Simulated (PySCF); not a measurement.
States of one metal complex from SC-NEVPT2 in the d shell, PySCF, above the ground state:

```csv
2S+1,degeneracy,energy / cm⁻¹,f (electric dipole)
4,1,0,–
4,1,3456,6.1e-05
4,1,3910,6.4e-05
4,1,8393,0
4,1,8515,0
4,1,10998,6.6e-06
4,1,11094,7.3e-06
2,1,13627,–
2,1,13975,–
2,1,14445,–
2,1,14503,–
2,1,14738,–
```

Question: Which of these complexes, all computed at model or optimised geometries, gave the data?
A. [TcBr6]2- (d3, octahedral)
B. [Mo(NCH)3]3+ (d3, trigonal planar)
C. [Co(NCH)4]2+ (d7, tetrahedral)
D. [VCl5]3- (d3, square pyramidal)

Answer: D. [VCl5]3- (d3, square pyramidal) has 4A1, then 4B2 at 3456, 4B1 at 3910 cm⁻¹ (NEVPT2). The others: [Co(NCH)4]2+ (d7, tetrahedral) has 4A2, then 4T2 at 4563, 4T1 at 7908 cm⁻¹ (NEVPT2); [Mo(NCH)3]3+ (d3, trigonal planar) has 4A2', then 2E'' at 7604, 2A2' at 10635 cm⁻¹ (NEVPT2); [TcBr6]2- (d3, octahedral) has 4A2g, then 2Eg at 11974, 2T1g at 12356 cm⁻¹ (NEVPT2).

The d shell alone is too small an active space for [Mo(NCH)3]3+ (an active orbital has only 0.66 squared overlap with the free ion's shell): its levels, fitted parameters, g values and moments show what this model gives and aren't sound predictions.

The d shell alone is too small an active space for [TcBr6]2- (an active orbital has only 0.54 squared overlap with the free ion's shell): its levels, fitted parameters, g values and moments show what this model gives and aren't sound predictions.

Time and hardware: 4 timed runs behind this (inputs of 6 to 13 atoms) took 14 s to 2.1 min of wall time each, on one thread of Arm Neoverse V1 or Arm Neoverse V2. The hosts were shared with other jobs.
